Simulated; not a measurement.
Results of a calculation; reference values are marked as such.
All-electron atom: Hf4+ in [Kr] 4d10 4f14 5s2 5p5.5 6s0.5 (fractional occupations, a model configuration).

Level of theory: Dirac Kohn-Sham, PBEsol, spin-unpolarised, spherical densities, finite nucleus; open shells are shared between the two j in proportion to 2j + 1; Fermi nuclear charge, rms radius 5.347 fm (a radial shooting solver on a logarithmic mesh with Libxc functionals).

Energy parts (hartree):
part                       energy
total                 -15087.4544
kinetic                16869.0583
electron-nucleus      -37462.6288
Hartree                 5809.8493
exchange-correlation    -303.7332

Orbitals (lengths in bohr, moments of r in powers of bohr; r(90%) holds 90 % of the orbital's charge):
orbital,occ.,eigenvalue (hartree),<r>,r(90%),<r^2>
1s1/2,2,-2396.014,0.01900,0.0345,0.0004955
2s1/2,2,-410.9040,0.07980,0.125,0.007588
2p1/2,2,-392.6367,0.06613,0.110,0.005434
2p3/2,4,-348.8633,0.07386,0.120,0.006640
3s1/2,2,-94.87127,0.2083,0.306,0.04972
3p1/2,2,-86.74961,0.1981,0.298,0.04573
3p3/2,4,-77.36957,0.2125,0.318,0.05240
3d3/2,4,-63.58023,0.1863,0.290,0.04081
3d5/2,6,-61.53338,0.1908,0.296,0.04264
4s1/2,2,-20.40706,0.4684,0.673,0.2480
4p1/2,2,-17.07744,0.4747,0.691,0.2569
4p3/2,4,-14.92923,0.5078,0.739,0.2936
4d3/2,4,-9.44782,0.5288,0.795,0.3247
4d5/2,6,-9.05449,0.5403,0.812,0.3389
4f5/2,6,-2.28686,0.6607,1.11,0.5556
4f7/2,8,-2.22213,0.6717,1.13,0.5754
5s1/2,2,-4.07013,1.120,1.61,1.407
5p1/2,1.83333,-3.10349,1.230,1.79,1.708
5p3/2,3.66667,-2.79569,1.322,1.92,1.971
5d3/2,0,-1.51660,1.750,2.61,3.503
5d5/2,0,-1.48441,1.786,2.67,3.648
6s1/2,0.5,-1.33338,2.573,3.64,7.367
6p1/2,0,-1.08276,2.917,4.13,9.480
6p3/2,0,-1.02348,3.075,4.35,10.53

The highest occupied level is 6s1/2 at -36.283 eV. The configuration is held as typed, so some empty levels lie below it. The electron density at the nucleus is 1.207e+06 e/bohr^3.

Run time: the run behind this took 4.1 s of wall time on one thread (processor not recorded).
